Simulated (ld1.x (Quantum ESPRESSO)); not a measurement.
# PW91 ultrasoft dataset for Sr (Z = 38), scalar-relativistic all-electron reference.

- Element: strontium (Sr)
- Generator: ld1.x (Quantum ESPRESSO) 7.5
- Type: ultrasoft
- Functional: PW91
- Relativity: scalar-relativistic
- Frozen core: [Ar] 3d10
- Valence charge: 10
- Reference configuration: 4s2 4p6 4d0 5s1.75 5p0.25
- Partial waves: 4s (bound): rcut 1.75, rcutus 2.00 bohr; 5s (bound): rcut 1.75, rcutus 2.00 bohr; 4p (bound): rcut 2.40, rcutus 3.10 bohr; 5p (bound): rcut 2.40, rcutus 3.10 bohr; 4d (bound, empty): rcut 2.45, rcutus 2.75 bohr; 4d channel at 2.65 Ry: rcut 2.45, rcutus 2.75 bohr
- Local potential: all-electron potential smoothed inside 2.20 bohr (lloc = -1)
- Core correction: none
- Augmentation charge: PSQ, radius 1.75 bohr

All-electron outer shells of the reference configuration (PW91, scalar-relativistic, ld1.x):

| shell | level (eV) | outermost node (bohr) | outermost maximum (bohr) |
| --- | --- | --- | --- |
| 3p | -256.59 | 0.19 | 0.43 |
| 3d | -128.49 | – | 0.38 |
| 4s | -41.30 | 0.59 | 1.19 |
| 4p | -23.20 | 0.61 | 1.33 |
| 5s | -3.74 | 1.65 | 3.67 |
| 4d | -1.55 | 0.65 | 2.09 |
| 5p | -1.46 | 1.96 | 4.83 |

(1) Is a potential produced?

Answers

(1) No. ld1.x (Quantum ESPRESSO) 7.5 stopped with "chargeps: negative rho": the spherical valence density built from the smooth waves and the augmentation charge turned negative at some radius.

Time and hardware: the calculation behind this lasted 0.56 s of wall time on one thread (processor not recorded).
